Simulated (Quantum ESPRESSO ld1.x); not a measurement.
The numbers below are computed, except where a source is named.
All-electron atom: Po73+ in [Ne] 3s1. Code: ld1.x of Quantum ESPRESSO 7.5. Model: Dirac Kohn-Sham, BLYP, spin-unpolarised, spherical densities, point nucleus.

Unscreened Slater integrals over Kohn-Sham orbitals (cm^-1). Large and small components are both included.

integral,value
"F0(3s1/2,3s1/2)",1279800
"F0(3s1/2,2p3/2)",1664900
"G1(3s1/2,2p3/2)",174940
"F0(3s1/2,2p1/2)",1715100
"G1(3s1/2,2p1/2)",179760
"F0(3s1/2,2s1/2)",1656300
"G0(3s1/2,2s1/2)",163620
"F0(3s1/2,1s1/2)",2004800
"G0(3s1/2,1s1/2)",139060
"F0(2p3/2,2p3/2)",3280900
"F2(2p3/2,2p3/2)",1562200
"F0(2p3/2,2p1/2)",3526700
"G2(2p3/2,2p1/2)",1501100
"F0(2p3/2,2s1/2)",3174000
"G1(2p3/2,2s1/2)",1797000
"F0(2p3/2,1s1/2)",4467700
"G1(2p3/2,1s1/2)",746210
"F0(2p1/2,2p1/2)",3859800
"F0(2p1/2,2s1/2)",3399700
"G1(2p1/2,2s1/2)",1718500
"F0(2p1/2,1s1/2)",5394400
"G1(2p1/2,1s1/2)",891730
"F0(2s1/2,2s1/2)",3126800
"F0(2s1/2,1s1/2)",4559100
"G0(2s1/2,1s1/2)",575570
"F0(1s1/2,1s1/2)",1.3520e+07

The run behind this took 0.87 s of wall time on one thread (processor not recorded).
